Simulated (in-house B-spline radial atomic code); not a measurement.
Rn. Computed with a B-spline radial atomic code. Model: non-relativistic spherical atom: semilocal Troullier-Martins pseudo-atom, one channel per l, against all electrons, high spin, G0W0 and RPA with empty states to l = 8, local potential for every l without a channel, a model core (radius 0 = none) keeps its share of the functional.

The core holds an angular momentum without a channel of its own, so the local potential lets valence electrons into it.

Without relativity these are model numbers for so heavy an element.

What the tables leave out is listed at the end.

The pseudopotential gives back the lowest level of each angular momentum of its own functional in the configuration it was made in; a second state of the same l is only approximately right. Exact exchange, RPA and GW see the smooth pseudo-orbitals and miss the exchange with the core, for which the functional's share stands in. The column with an uncorrelated core keeps all orbitals and exact exchange, and so separates missing core correlation from pseudisation. Only the three outermost levels and the lowest empty one were computed. RPA here is direct RPA, with no exchange kernel, and its energies carry an (l + 1/2)⁻⁴ tail. A hybrid on a potential with a model core restores only its own semilocal share of the core's exchange.

Command:
```bash
python run_psgw.py task.json out
```
Settings (lengths in bohr, energies in hartree):
```
Z                      86
electrons              86
configuration          [Xe] 4f14 5d10 6s2 6p6
generated_in           [Xe] 4f14 5d10 6s2 6p6
functional             pbe,pbe
core_shells            12
radius_factor          0.8
core_correction        False
```

Run time, properties included: 55 s on 1 thread of Arm Neoverse N1, on a shared host.

Given: made with PBE; model core radius 0 bohr; local radius 0.888 bohr; mean-field start PBE.

Valence shells of the generating configuration: 5d, 6s, 6p.

Channel: s 1.5, p 1.695, d 0.745 (radii in bohr).

Computed: largest level miss in the spin-unpolarised generating configuration 0.001 eV; valence RPA correlation energy all-electron orbitals -1.0048 hartree; valence RPA correlation energy pseudo -1.5697 hartree; pseudo-atom RPA polarisability 31.432 bohr³.

```csv
level,occupied,mean-field all-electron (eV),mean-field pseudo minus all (eV),G0W0 all-electron (eV),G0W0 uncorrelated core minus all (eV),G0W0 pseudo minus all (eV),exchange self-energy all-electron (eV),exchange self-energy pseudo (eV)
6p,1,-7.8301,0,-11.677,0.051,-0.303,-17.571,-16.558
```

Q: What is the all-electron RPA polarisability, core included?

A: 31.361 bohr³.

Given: mean-field start PBE0.

Computed: valence RPA correlation energy all-electron orbitals -0.95032 hartree; valence RPA correlation energy pseudo -1.482 hartree; all-electron RPA polarisability, core included 27.521 bohr³.

| level | occupied | mean-field all-electron (eV) | mean-field pseudo minus all (eV) | G0W0 all-electron (eV) | G0W0 uncorrelated core minus all (eV) | G0W0 pseudo minus all (eV) | exchange self-energy all-electron (eV) | exchange self-energy pseudo (eV) |
| --- | --- | --- | --- | --- | --- | --- | --- | --- |
| 6p | 1 | -9.0281 | -0.086 | -11.891 | 0.054 | -0.342 | -17.576 | -16.871 |

Q: What is the pseudo-atom RPA polarisability?

A: 26.674 bohr³.

Given: mean-field start Hartree-Fock.

Computed: valence RPA correlation energy pseudo -1.2792 hartree; all-electron RPA polarisability, core included 21.852 bohr³; pseudo-atom RPA polarisability 18.986 bohr³.

```csv
level,occupied,mean-field all-electron (eV),mean-field pseudo minus all (eV),G0W0 all-electron (eV),G0W0 uncorrelated core minus all (eV),G0W0 pseudo minus all (eV),exchange self-energy all-electron (eV),exchange self-energy pseudo (eV)
6p,1,-11.647,-0.564,-12.317,0.056,0,-17.347,-17.585
6s,1,-23.783,0.043,-22.239,0.098,0.005,-23.339,-21.836
```

Q: What is the valence RPA correlation energy all-electron orbitals?

A: -0.82085 hartree.

Among the listed levels the largest G0W0 shift of the pseudo-atom is -0.34 eV, for 6p on the PBE0 start, while leaving the core uncorrelated moves that level by +0.05 eV. So pseudisation and the lost core exchange, not the missing core correlation, make the error. Not in the tables (levels of low weight, unsolved or above zero; the highest and the empty levels are kept at any weight): on PBE the G0W0 levels 6s (pseudo minus all -0.04 eV, weights 0.10 and 0.08), 5d (pseudo minus all +3.88 eV, weights -0.01 and -0.09); on PBE0 the G0W0 levels 6s (pseudo minus all -0.24 eV, weights 0.24 and 0.23), 5d (pseudo minus all +4.51 eV, weights 0.24 and 0.70); on Hartree-Fock the G0W0 levels 5d (pseudo minus all +4.94 eV, weights 0.00 and 0.16).
